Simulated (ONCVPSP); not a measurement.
## Gd: ONCV pseudisation with PBE, scalar-relativistic reference atom.

Gd (Z = 64), optimised norm-conserving Vanderbilt (ONCV), made with ONCVPSP 4.0.1 (PBE, scalar-relativistic). Core [Kr] 4d10, reference 4f7 5s2 5p6 5d2 6s1. Waves: 5s+6s: rc 2.55 bohr, ncon 5, nbas 10, qcut 6.2 1/bohr, 2 projectors; 5p: rc 2.40 bohr, ncon 4, nbas 8, qcut 4.9 1/bohr, 1 projector; 5d: rc 3.30 bohr, ncon 4, nbas 9, qcut 4.5 1/bohr, 1 projector; 4f: rc 1.45 bohr, ncon 5, nbas 9, qcut 13.3 1/bohr, 1 projector. Local part: polynomial inside 1.35 bohr (lpopt 5, dvloc0 -1 Ha). Core correction: none.

All-electron outer shells of the reference configuration (PBE, scalar-relativistic, ld1.x):

```json
{"shell": "4d", "level (eV)": "-146.31", "outermost node (bohr)": "0.27", "outermost maximum (bohr)": "0.56"}
{"shell": "5s", "level (eV)": "-48.30", "outermost node (bohr)": "0.65", "outermost maximum (bohr)": "1.20"}
{"shell": "5p", "level (eV)": "-25.93", "outermost node (bohr)": "0.70", "outermost maximum (bohr)": "1.35"}
{"shell": "4f", "level (eV)": "-7.28", "outermost node (bohr)": "–", "outermost maximum (bohr)": "0.56"}
{"shell": "6s", "level (eV)": "-3.67", "outermost node (bohr)": "1.61", "outermost maximum (bohr)": "3.46"}
{"shell": "5d", "level (eV)": "-1.75", "outermost node (bohr)": "0.79", "outermost maximum (bohr)": "2.02"}
```

Results:

* Cutoffs needed: 74 Ha and 80 Ha (the cutoffs (Ha) at which the residual kinetic energy of the hardest occupied pseudo-wave falls to 1 and 0.1 mHa per electron)
* Ghost test: no bound ghost flagged; GHOST(+) flagged for s at 31.8 eV
* Largest excitation error: +230 meV (all-electron minus pseudo) for 4f7 5s2 5p6 5d1 6s0 6p2, out of 4 test configurations

Generation and tests took about 4.1 s on one core of a shared server CPU.
